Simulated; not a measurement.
A set of 12 reactions (ligand exchange), with CCSD(T)/CBS values in kJ/mol:

```tsv
reaction	ΔE
`B[CH2][SnH2][CH3]` + `N=CCl` → `B/N=C\Cl` + `[CH3][SnH2][CH3]`	-77.6
`ClB(Br)Br` + NH₃ → `NB(Cl)Br` + HBr	-57.3
`C[B](Cl)[GeH3]` + H₂Se → `C[B]([GeH3])[SeH]` + HCl	1.0
`C=C[CH2][Ge]([CH3])([F])[O]C` + H₂S → `C[O][Ge]([CH3])([F])[SH]` + `C=CC`	-58.0
`C[SiH2][CH2][AlH2]` + H₂Se → `[AlH2][CH2][SiH2][SeH]` + CH₄	-110.1
`OCB(F)S` + `O[SiH3]` → `OCB(F)O[SiH3]` + H₂S	-80.8
`[GaH2][O][SbH2]` + `O[Si](O)(O)O` → `O[Si](O)(O)[O][GaH2]` + `[OH][SbH2]`	-16.3
`CBCN` + NH₃ → `NBCN` + CH₄	-130.6
`[OH][Sc]([Cl])[Cl]` + HCl → `[Cl][Sc]([Cl])[Cl]` + H₂O	-31.8
`[OH][AlH][Cl]` + `BN` → `B[NH][AlH][Cl]` + H₂O	64.2
`F[CH]([SiH3])[SnH3]` + `[AlH2][SH]` → `[AlH2][S][SnH3]` + `FC[SiH3]`	-95.0
`[Cl][Ga]([Cl])[SeH]` + HCl → `[Cl][Ga]([Cl])[Cl]` + H₂Se	0.8
```

Computed with an electronic-structure code on PBE0-D4/def2-TZVP structures; ΔE is electronic, products minus reactants. CCSD(T)/CBS is the MP2 limit (def2-TZVPP, def2-QZVPP) plus CCSD(T) − MP2 in def2-TZVPP, frozen cores. This one scheme is used for every species. DFT in def2-TZVPP. B3LYP here is the variant with VWN-RPA as its local correlation; programs differ in this. def2 core potentials past Kr. For Br, Ga, Ge, Sb, Sc, Se, Sn outer-core shells are correlated without core-valence functions, which leaves a few kJ/mol of doubt a bond. Scalar relativity is left out up to krypton. One conformer a species, not always the lowest. Close contacts that the SMILES don't draw, and that count in the energies: Se···Al 2.70 Å in `[AlH2][CH2][SiH2][SeH]`; Ga···O 2.20 Å in `O[Si](O)(O)[O][GaH2]`; H···Al 1.99 Å in `B[NH][AlH][Cl]`.

Question: Give the mean, mean absolute and largest difference (level minus CCSD(T)/CBS, kJ/mol) for: PBE-D4, r2SCAN-D4, PBE0-D4, ωB97X-V, ωB97M-V, r2SCAN, B3LYP, MP2/def2-TZVPP, CCSD(T)/def2-TZVPP, MP2/def2-QZVPP, SCS-MP2/def2-QZVPP, HF/CBS(def2), MP2/CBS(def2), CCSD/CBS(def2). (Best estimate.)

Answer: the program gave:
```json
{"level": "PBE-D4", "mean": "-0.3", "mean absolute": "4.8", "largest": "-16.2"}
{"level": "r2SCAN-D4", "mean": "-2.2", "mean absolute": "4.5", "largest": "-14.6"}
{"level": "PBE0-D4", "mean": "-1.8", "mean absolute": "3.5", "largest": "-10.4"}
{"level": "ωB97X-V", "mean": "0.1", "mean absolute": "4.8", "largest": "9.6"}
{"level": "ωB97M-V", "mean": "-0.5", "mean absolute": "4.6", "largest": "9.7"}
{"level": "r2SCAN", "mean": "-2.1", "mean absolute": "4.8", "largest": "-15.1"}
{"level": "B3LYP", "mean": "0.3", "mean absolute": "9.4", "largest": "-22.6"}
{"level": "MP2/def2-TZVPP", "mean": "0.1", "mean absolute": "1.9", "largest": "4.4"}
{"level": "CCSD(T)/def2-TZVPP", "mean": "0.3", "mean absolute": "2.8", "largest": "4.9"}
{"level": "MP2/def2-QZVPP", "mean": "-0.1", "mean absolute": "2.1", "largest": "-4.9"}
{"level": "SCS-MP2/def2-QZVPP", "mean": "0.2", "mean absolute": "2.5", "largest": "6.7"}
{"level": "HF/CBS(def2)", "mean": "-1.7", "mean absolute": "15.2", "largest": "25.8"}
{"level": "MP2/CBS(def2)", "mean": "-0.3", "mean absolute": "2.8", "largest": "-7.5"}
{"level": "CCSD/CBS(def2)", "mean": "0.2", "mean absolute": "2.0", "largest": "4.2"}
```

The largest T1 diagnostic in the set is 0.016, for `[GaH2][O][SbH2]` (customary mark 0.02).

CCSD(T)/CBS is a level of theory with its own doubt, and the functionals carry their triple-zeta basis error, so these figures describe this set and don't rank the functionals.

Wall-clock times of runs on species here (2 to 19 atoms): PBE-D4/def2-TZVPP single point (40 runs), 0.2 to 14 s each on 2 to 6 threads, plus one NVIDIA H100 GPU for 3 of the runs; r2SCAN-D4/def2-TZVPP single point (40 runs), 0.45 to 15 s each on 2 to 6 threads, plus one NVIDIA H100 GPU for 3 of the runs; wB97X-V/def2-TZVPP single point (40 runs), 0.45 to 14 s each on 2 to 6 threads, plus one NVIDIA H100 GPU for 3 of the runs; CCSD(T)/def2-QZVPP single point (11 runs), 0.95 s to 3.2 min each on 2 threads, plus one NVIDIA H100 GPU for one of the runs; PBE0-D4/def2-TZVP relaxation (40 runs), 0.6 s to 3.3 min each on 2 to 6 threads, plus one NVIDIA H100 GPU for 3 of the runs; PBE0-D4/def2-TZVP vibrational analysis (34 runs), 0.8 s to 6.5 min each on 2 to 4 threads, plus one NVIDIA H100 GPU for one of the runs. They ran on various AMD EPYC, Arm Neoverse and Intel Xeon processors (where recorded). Some hosts and some GPUs were shared, so the times are rough. The program was a development build.
